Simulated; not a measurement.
The numbers below are computed, except where a source is named.
Task: Species: neutral berkelium. Configuration: [Rn] 5f9 7s2. Code: a radial shooting solver on a logarithmic mesh with Libxc functionals. Model: non-relativistic Kohn-Sham, LDA (Slater exchange, Perdew-Wang correlation), spin-polarised, spherical densities, point nucleus; open shells are filled with parallel spins first (spin-orbit coupling, left out, can overturn this in heavy ions); relativity is left out, which matters for an element this heavy. Some entries of the table are withheld. Estimate them.

orbital  occ.  eigenvalue (hartree)  r(max) (bohr)  <r^2> (bohr^2)
1s up       1             -4118.401        0.01035       0.0003246
1s down     1             -4118.401        0.01035       0.0003246
2s up       1             -721.9984        0.05594        0.004964
2s down     1             -721.9948        0.05594        0.004964
2p up       3             -699.9787        0.04324        0.003638
2p down     3             -699.9766        0.04324        0.003638
3s up       1             -184.9985         0.1507         0.02967
3s down     1             -184.9686         0.1507         0.02967
3p up       3             -174.0619         0.1410         0.02698
3p down     3             -174.0340         0.1410         0.02698
3d up       5             -153.5601         0.1096         0.02030
3d down     5             -153.5385         0.1096         0.02030
4s up       1             -47.79039         0.3265          0.1310
4s down     1             -47.77356         0.3265          0.1310
4p up       3             -42.64431         0.3226          0.1307
4p down     3             -42.62686         0.3226          0.1307
4d up       5             -33.00366         0.3091          0.1279
4d down     5             -32.98439         0.3091          0.1278
4f up       7             -19.55766         0.2591          0.1165
4f down     7             -19.53146         0.2591          0.1164
5s up       1             -10.37655         0.6614          0.5386
5s down     1             -10.27637         0.6606          0.5372
5p up       3              -8.31489         0.6787          0.5826
5p down     3              -8.21147         0.6778          0.5810
5d up       5              -4.67129         0.7213          0.7114
5d down     5              -4.56229         0.7200          0.7103
6s up       1              -1.40481          1.422           2.775
6s down     1              -1.33713          1.432           2.847
6p up       3              -0.84202          1.561           3.598
6p down     3              -0.78886          1.579           3.737
5f up       7              -0.46078         0.8596           1.505
5f down     2              -0.35865         0.8592           1.594
7s up       1              -0.12719            (1)           24.00
7s down     1              -0.12261            (2)           24.90

Result: 
(1) 7s up r(max) (bohr): 3.932
(2) 7s down r(max) (bohr): 4.011

Timing: the calculation behind this took 0.42 s (wall time) on one thread (processor not recorded).
